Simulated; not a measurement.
System: BSiH4, charge 0, doublet. BSiH4 (SMILES [BH][SiH3], doublet).
B3LYP-D3(BJ)/def2-TZVP minimum from the program:
```xyz
6

B     -0.7704    -1.2627     0.1402
H     -1.7568    -1.8131    -0.2149
Si     0.2808     0.3996    -0.0317
H     -0.0549     1.1764     1.1926
H     -0.0013     1.2532    -1.2175
H      1.7337     0.1023    -0.0182
```
Charge 0, spin multiplicity 2.

Atomisation energy term by term, kcal/mol (programs: the program). Open shells are spin-unrestricted; no spin-orbit coupling. Cores are frozen in correlated methods. Rows without X2C or -DK are non-relativistic. CBS(X,Y): correlation extrapolated as X^-3, Hartree-Fock from the larger set. A bracket is a step between two methods taken in the basis named. 'core' is core correlation in cc-pwCVTZ (1s frozen past Ne), 'X2C' scalar relativity in cc-pVTZ-DK, both at CCSD(T). Where a partner has so few electrons that a lower coupled-cluster level is exact, that level stands in.

```csv
term,basis,kcal/mol
Hartree-Fock,cc-pV(Q+d)Z,305.20
CCSD correlation,"CBS(cc-pV(T+d)Z,cc-pV(Q+d)Z)",73.66
(T),"CBS(cc-pV(T+d)Z,cc-pV(Q+d)Z)",2.45
CCSDT(Q) - CCSD(T),cc-pV(T+d)Z,0.20
core correlation,cc-pwCVTZ,0.60
scalar relativity,"X2C, cc-pVTZ-DK",-0.73
minus zero-point energy,"B3LYP-D3(BJ)/def2-TZVP, harmonic",-20.74
sum: D0,,360.6
```

The step beyond CCSD(T) by other levels: CCSDT(Q) in cc-pV(D+d)Z 0.27 kcal/mol.
